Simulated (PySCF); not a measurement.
The aim was a calculation of HCl, charge +1, doublet, at a GFN2-xTB geometry (a state made from the parent by changing its charge; the spin is typed, not shown lowest) with TPSS/3-21G run with PySCF.

PySCF was given this input:
```python
from pyscf import gto, scf, dft

mol = gto.Mole()
mol.atom = '''
    Cl   -0.00000000   -0.00000000   -0.07393369
    H     0.00000000    0.00000000    1.25687273
'''
mol.basis = '3-21g'
mol.charge = 1
mol.spin = 1
mol.verbose = 4
mol.unit = 'Bohr'
mol.build()

mf = dft.UKS(mol)
mf.xc = 'tpss'
mf.kernel()
```

Output, abridged:

```
PySCF version 2.14.0

[INPUT] verbose = 4
[INPUT] num. atoms = 2
[INPUT] num. electrons = 17
[INPUT] charge = 1
[INPUT] spin (= nelec alpha-beta = 2S) = 1
[INPUT] symmetry False subgroup None
[INPUT] Mole.unit = Bohr
[INPUT] Symbol           X                Y                Z      unit          X                Y                Z       unit  Magmom
[INPUT]  1 Cl     0.000000000000   0.000000000000  -0.039124023867 AA    0.000000000000   0.000000000000  -0.073933690000 Bohr   0.0
[INPUT]  2 H      0.000000000000   0.000000000000   0.665108405743 AA    0.000000000000   0.000000000000   1.256872730000 Bohr   0.0

nuclear repulsion = 12.7742094902127
number of shells = 9
number of NR pGTOs = 30
number of NR cGTOs = 15
basis = 3-21g
ecp = {}

******** <class 'pyscf.dft.uks.UKS'> ********
method = UKS
initial guess = minao
damping factor = 0
level_shift factor = 0
DIIS = <class 'pyscf.scf.diis.CDIIS'>
diis_start_cycle = 1
diis_space = 8
diis_damp = 0
SCF conv_tol = 1e-09
SCF conv_tol_grad = None
SCF max_cycles = 50
direct_scf = True
direct_scf_tol = 1e-13
number electrons alpha = 9  beta = 8
XC library pyscf.dft.libxc version 7.1.2
    S. Lehtola, C. Steigemann, M. J. T. Oliveira, and M. A. L. Marques,  SoftwareX 7, 1–5 (2018)
XC functionals = tpss
    J. Tao, J. P. Perdew, V. N. Staroverov, and G. E. Scuseria,  Phys. Rev. Lett. 91, 146401 (2003)
    J. P. Perdew, J. Tao, V. N. Staroverov, and G. E. Scuseria,  J. Chem. Phys. 120, 6898 (2004)
    J. Tao, J. P. Perdew, V. N. Staroverov, and G. E. Scuseria,  Phys. Rev. Lett. 91, 146401 (2003)
    J. P. Perdew, J. Tao, V. N. Staroverov, and G. E. Scuseria,  J. Chem. Phys. 120, 6898 (2004)
radial grids:
    Treutler-Ahlrichs [JCP 102, 346 (1995); DOI:10.1063/1.469408] (M4) radial grids

becke partition: Becke, JCP 88, 2547 (1988); DOI:10.1063/1.454033
pruning grids: <function nwchem_prune>
grids dens level: 3
symmetrized grids: False
atomic radii adjust function: <function treutler_atomic_radii_adjust>
small_rho_cutoff = 0
Set gradient conv threshold to 3.16228e-05
tot grids = 28688
init E= -458.350207705551

cycle= 1 E= -457.32917489868  delta_E= 1.02  |g|= 0.124  |ddm|= 1.32
cycle= 2 E= -457.337270474453  delta_E= -0.0081  |g|= 0.0644  |ddm|= 0.328
cycle= 3 E= -457.339457219493  delta_E= -0.00219  |g|= 0.00251  |ddm|= 0.108
cycle= 4 E= -457.33946113501  delta_E= -3.92e-06  |g|= 0.000551  |ddm|= 0.0124
cycle= 5 E= -457.339461333204  delta_E= -1.98e-07  |g|= 0.000106  |ddm|= 0.00236
cycle= 6 E= -457.339461340198  delta_E= -6.99e-09  |g|= 5.45e-06  |ddm|= 0.000361
cycle= 7 E= -457.339461340246  delta_E= -4.81e-11  |g|= 9.22e-07  |ddm|= 3.81e-05
Extra cycle  E= -457.339461340269  delta_E= -2.31e-11  |g|= 8.23e-07  |ddm|= 2.62e-05
converged SCF energy = -457.339461340269  <S^2> = 0.75053139  2S+1 = 2.0005313
```

Question: Find the mistake and give the fix.

Answer: unit='Bohr' was typed over coordinates in ångström. The run ends without an error, but with the wrong result: -457.33946 Eh against -458.12198 Eh for the correct input (491.0 kcal/mol). Signs: nuclear repulsion 12.77 Eh in place of 6.76 Eh. Mend: drop the unit.
```diff
 mol.spin = 1
-mol.unit = 'Bohr'
 mol.build()
```
